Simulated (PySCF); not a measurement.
**Simulated characterisation data**

[PySCF 2.14.0 with density-fitted response routines: geometry: GFN2-xTB; shielding tensors at PBE0/pcSseg-1 (GIAO); one averaged value for each set of equivalent atoms; non-relativistic; isolated molecule; one computed conformer]

Referencing at the same level of theory: TMS for 1H (σref 31.72) and 13C (σref 186.93). Splittings of carbon signals by F and P are missing where no couplings were computed. Where no couplings were computed, multiplicities follow the n + 1 count of equivalent neighbours, and m marks all less simple cases (inequivalent or close neighbours, rings, F or P nearby). Shifts are as computed. Against solution values, carbons near 30 ppm lie about +3 ppm off and those near 130 ppm about +5 ppm. Of 1211 compounds with measured shifts, 218 miss one by over three times the rms of a fit or turn the order of signals round; such compounds aren't used in these exercises.

Compound 1 (C4H7FO). 1H NMR (400 MHz, computed): δ 4.97 (m, 2H), 2.45 (m, 2H), 2.34 (s, 3H). 13C{1H} NMR (computed): δ 213.4 (C), 87.2 (CH2), 48.6 (CH2), 36.1 (CH3). Structure: SMILES FCCC(C)=O.

Compound 2 (C4H5F6P). 1H NMR (400 MHz, computed): δ 2.42 (m, 2H), 1.38 (m, 3H). 13C{1H} NMR (computed): δ 138.6 (C), 20.4 (CH2), 10.9 (CH3). Structure: `CCP(C(F)(F)F)C(F)(F)F`.

Cost: of two timed runs behind this (PBE0/pcSseg-1 NMR shielding; inputs of 13 to 16 atoms), the shorter needed 15 s of wall time and the longer 49 s, on one thread of Arm Neoverse V2 (where recorded). Some hosts were shared with other jobs, which can slow a run.
